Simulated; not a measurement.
All-electron atom: Th40+ in [Kr] 4d10 4f4 (the NIST ground configuration). Method: Dirac Kohn-Sham, relativistic LDA (MacDonald-Vosko exchange, VWN5 correlation), spin-unpolarised, spherical densities, finite nucleus; open shells fill j = l - 1/2 first; Fermi nuclear charge, rms radius 5.7848 fm; computed with a radial shooting solver on a logarithmic mesh with Libxc functionals.

Spin-orbit splittings of the eigenvalues, e(l+1/2) - e(l-1/2), with zeta = 2 splitting/(2l+1) and mean radii in bohr:

shell  occ.  splitting (eV)  zeta (eV)  <r> j=l-1/2  <r> j=l+1/2
2p        6            3381       2254      0.04769      0.05758
3p        6           783.2      522.1       0.1429       0.1604
3d       10           162.0      64.82       0.1383       0.1435
4p        6           230.9      153.9       0.3143       0.3436
4d       10           46.07      18.43       0.3336       0.3418
4f        4           13.43      3.836       0.3152       0.3187

Run time: the calculation behind this took 0.12 s on one thread (processor not recorded).
